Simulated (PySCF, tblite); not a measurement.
Isomers of C3H12NSi2 (doublet state). Method: GFN2-xTB as coded in tblite; computed harmonic values from a numerical Hessian at the method's own geometry, unscaled. This tight-binding method is rough: wavenumbers can miss measured ones by several per cent, in bad cases by 10 to 20. Modes of hydrogen on silicon can be 10 to 20 % off. One conformer each. Open shells enter through the occupations alone, without spin polarisation, and single modes of such species can be off by tens of per cent.

Electronic energies: B3LYP/pcH-1 single points on the GFN2-xTB geometries (PySCF, gas phase).

```
                SMILES  electronic energy, lowest = 0 (kcal/mol)
[CH2]CN(C)[SiH2][SiH3]                                      48.8
     CCN(C)[SiH][SiH3]                                      28.7
  CC[Si@@](C)(N)[SiH2]                                       0.0
```

Q: How do GFN2-xTB zero-point energies change the relative energies?

A: 
```json
{"SMILES": "CC[Si@@](C)(N)[SiH2]", "ZPE (kcal/mol)": "89.6", "of it from modes above 1550 cm⁻¹": "50.8", "electronic (kcal/mol)": "0.0", "with ZPE, lowest = 0 (kcal/mol)": "0.0", "lowest mode (cm⁻¹)": "40", "rings": "0"}
{"SMILES": "CCN(C)[SiH][SiH3]", "ZPE (kcal/mol)": "87.9", "of it from modes above 1550 cm⁻¹": "46.4", "electronic (kcal/mol)": "28.7", "with ZPE, lowest = 0 (kcal/mol)": "27.0", "lowest mode (cm⁻¹)": "32", "rings": "0"}
{"SMILES": "[CH2]CN(C)[SiH2][SiH3]", "ZPE (kcal/mol)": "84.0", "of it from modes above 1550 cm⁻¹": "45.7", "electronic (kcal/mol)": "48.8", "with ZPE, lowest = 0 (kcal/mol)": "43.2", "lowest mode (cm⁻¹)": "37", "rings": "0"}
```

The zero-point energies span 5.6 kcal/mol, from `[CH2]CN(C)[SiH2][SiH3]` to `CC[Si@@](C)(N)[SiH2]`. The order is unchanged.

Q: And how do the electronic energies of GFN2-xTB itself compare?

A: `CC[Si@@](C)(N)[SiH2]` 15.7; `CCN(C)[SiH][SiH3]` 0.0; `[CH2]CN(C)[SiH2][SiH3]` 25.4 kcal/mol, lowest = 0. Against the energies above, taken from the same isomer `CC[Si@@](C)(N)[SiH2]`, the largest difference is 44.4 kcal/mol.

Q: What do entropy and thermal enthalpy add at 298.15 K and 1 bar (rigid rotor, harmonic oscillator, one conformer each)?

A: 
```csv
SMILES,point group,symmetry number,S (cal/(mol K)),H − H(0) (kcal/mol),ZPE + H − H(0) − TS (kcal/mol)
CC[Si@@](C)(N)[SiH2],C1,1,106.9,8.00,65.8
CCN(C)[SiH][SiH3],C1,1,103.7,7.33,64.3
[CH2]CN(C)[SiH2][SiH3],C1,1,104.9,7.58,60.3
```

S holds R ln(2S + 1) for the spin.

Wall-clock times with 18 atoms in the input: PySCF (3 runs), 79 s to 3 min each. They ran on one thread of various AMD EPYC, Arm Neoverse and Intel Xeon processors. The hosts were shared, so the times are rough.
